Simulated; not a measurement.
Task: Species: Lr22+. Configuration: [Hg] 5f1 (the NIST ground configuration). Calculated with a radial shooting solver on a logarithmic mesh with Libxc functionals: Dirac Kohn-Sham, PBEsol, spin-unpolarised, spherical densities, finite nucleus; open shells fill j = l - 1/2 first; Fermi nuclear charge, rms radius 5.95 fm (estimated from 0.836 A^(1/3) + 0.57 fm). Some entries of the table are withheld. Estimate them.

orbital,occ.,eigenvalue (eV),r(max) (bohr),<r^2> (bohr^2)
1s1/2,2,-153740.9,0.006499,0.0001872
2s1/2,2,-30468.54,0.04047,0.002701
2p1/2,2,-29573.01,0.02772,0.001801
2p3/2,4,-22747.36,0.03821,0.002954
3s1/2,2,-8357.391,0.1152,0.01760
3p1/2,2,-7933.830,0.1056,0.01557
3p3/2,4,-6314.750,0.1262,0.02155
3d3/2,4,-5649.054,0.09608,0.01594
3d5/2,6,-5345.577,0.1013,0.01749
4s1/2,2,-2647.276,0.2548,(1)
4p1/2,2,-2447.241,0.2495,0.07802
4p3/2,4,-1999.131,0.2878,0.1029
4d3/2,4,-1684.380,0.2739,0.09918
4d5/2,6,-1606.016,0.2843,0.1065
4f5/2,6,-1192.626,0.2352,0.09398
4f7/2,8,-1170.292,0.2396,0.09727
5s1/2,2,-1005.471,0.5110,(2)
5p1/2,2,-919.2863,0.5184,0.3225
5p3/2,4,-791.3566,0.5886,0.4119
5d3/2,4,-661.4601,0.6110,0.4591
5d5/2,6,-640.7344,0.6306,0.4872
6s1/2,2,-498.3556,0.9522,1.008
5f5/2,1,-484.3819,0.6735,0.5930
5f7/2,0,-479.4585,0.6825,0.6072

Result: 
(1) 4s1/2 <r^2> (bohr^2): 0.07957
(2) 5s1/2 <r^2> (bohr^2): 0.3085

Run time: the calculation behind this took 0.16 s of wall time on one thread (processor not recorded).
